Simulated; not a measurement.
Reactions of `C[SiH2]C(F)Cl`.

Gas-phase electronic energies from the program, PBE0-D4/def2-TZVP geometries. CCSD(T)/CBS adds triple-zeta CCSD(T) − MP2 to the extrapolated MP2 energy (def2 sets, frozen cores). This one scheme is used for every species, atoms too. No spin–orbit coupling; open shells (•) take unrestricted orbitals. Spin–orbit coupling would lower the free atoms: a little for C, Cl, F, Si. Bonds to Zn are less sure, by a few kJ/mol each and by 10 to 20 or more in all where they break to atoms, as the def2 sets lack core-valence functions. Scalar relativity is left out up to krypton. One conformer a species, not always the lowest.

Question: Order these by ΔE at CCSD(T)/CBS, lowest first. (An estimate is asked.)
A. `C[SiH2]C(F)Cl` → `FCC[SiH2]Cl`
B. `C[SiH2]C(F)Cl` + H–F → `C[SiH2]C(F)F` + HCl
C. `C[SiH2]C(F)Cl` + H₂ → `FC([SiH3])Cl` + CH₄
D. `C[SiH2]C(F)Cl` + `BOC[SiH3]` → `BOC[SiH2]C` + `FC([SiH3])Cl`
E. `C[SiH2]C(F)Cl` → `CC(F)Cl` + `[SiH2]`
F. `C[SiH2]C(F)Cl` → 2 C• + Cl• + F• + 6 H• + Si•
G. `C[SiH2]C(F)Cl` + `F[CH2][Zn][F]` → `F[SiH2]C(F)Cl` + `C[CH2][Zn][F]`
H. `C[SiH2]C(F)Cl` + H₂ → `FCCl` + `C[SiH3]`

Answer: G (-187.7 kJ/mol), A (-136.3 kJ/mol), H (-32.8 kJ/mol), C (-19.0 kJ/mol), D (+3.6 kJ/mol), B (+14.1 kJ/mol), E (+238.5 kJ/mol), F (+3823.7 kJ/mol).

Largest T1 diagnostic: 0.016, for `F[CH2][Zn][F]`.

Wall-clock times of runs on species here (2 to 14 atoms): PBE0-D4/def2-TZVP relaxation (16 runs), 0.15 to 62 s each; PBE0-D4/def2-TZVP vibrational analysis (14 runs), 0.15 s to 3.7 min each. They ran on 2 to 4 threads of various AMD EPYC, Arm Neoverse and Intel Xeon processors (where recorded). Some hosts were shared, so the times are rough. The program was a development build.
